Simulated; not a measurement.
Results of a calculation; reference values are marked as such.
At XLIV, 42 electrons, occupied as [Kr] 4d6. Level of theory: scalar-relativistic Kohn-Sham, LB94 model potential, spin-polarised, spherical densities, finite nucleus; open shells are filled with parallel spins first (spin-orbit coupling, left out, can overturn this in heavy ions); Fermi nuclear charge, rms radius 5.5391 fm (a radial shooting solver on a logarithmic mesh with Libxc functionals).

Normalised radial functions P(r) = r R(r), r in bohr:

| r | 3d down | 4p up | 4p down |
|---|---|---|---|
| 0.0009576 | 0.0001 | 0.0083 | 0.0083 |
| 0.001217 | 0.0001 | 0.0122 | 0.0123 |
| 0.001547 | 0.0002 | 0.0181 | 0.0181 |
| 0.001967 | 0.0004 | 0.0266 | 0.0267 |
| 0.002501 | 0.0008 | 0.0392 | 0.0393 |
| 0.003179 | 0.0016 | 0.0576 | 0.0577 |
| 0.004042 | 0.0030 | 0.0841 | 0.0843 |
| 0.005138 | 0.0056 | 0.1219 | 0.1222 |
| 0.006531 | 0.0106 | 0.1750 | 0.1754 |
| 0.008303 | 0.0199 | 0.2476 | 0.2482 |
| 0.01056 | 0.0369 | 0.3435 | 0.3443 |
| 0.01342 | 0.0676 | 0.4635 | 0.4646 |
| 0.01706 | 0.1217 | 0.6023 | 0.6037 |
| 0.02169 | 0.2142 | 0.7428 | 0.7445 |
| 0.02735 | 0.3597 | 0.8473 | 0.8493 |
| 0.03477 | 0.5925 | 0.8686 | 0.8706 |
| 0.0442 | 0.9305 | 0.7320 | 0.7335 |
| 0.05618 | 1.3764 | 0.3793 | 0.3799 |
| 0.07142 | 1.8891 | -0.1808 | -0.1817 |
| 0.0908 | 2.3639 | -0.8084 | -0.8107 |
| 0.1154 | 2.6420 | -1.2126 | -1.2156 |
| 0.1467 | 2.5714 | -1.0575 | -1.0598 |
| 0.1865 | 2.1081 | -0.2141 | -0.2140 |
| 0.2371 | 1.3937 | 0.9925 | 0.9955 |
| 0.3015 | 0.7051 | 1.8739 | 1.8753 |
| 0.3832 | 0.2568 | 1.9163 | 1.9142 |
| 0.4872 | 0.0620 | 1.2622 | 1.2604 |
| 0.6193 | 0.0089 | 0.5285 | 0.5285 |
| 0.7873 | 0.0007 | 0.1304 | 0.1309 |
| 1.001 | 0.0000 | 0.0169 | 0.0170 |

3d down: eigenvalue -4785.9 eV, 0 radial nodes, <r> = 0.151 bohr, 90 % of the charge inside 0.232 bohr. 4p up: eigenvalue -2500.2 eV, 2 radial nodes at r = 0.0666, 0.195 bohr, <r> = 0.351 bohr, 90 % of the charge inside 0.502 bohr. 4p down: eigenvalue -2492.5 eV, 2 radial nodes at r = 0.0666, 0.195 bohr, <r> = 0.351 bohr, 90 % of the charge inside 0.502 bohr.

Timing: the run behind this took 0.18 s (wall time) on one thread (processor not recorded).
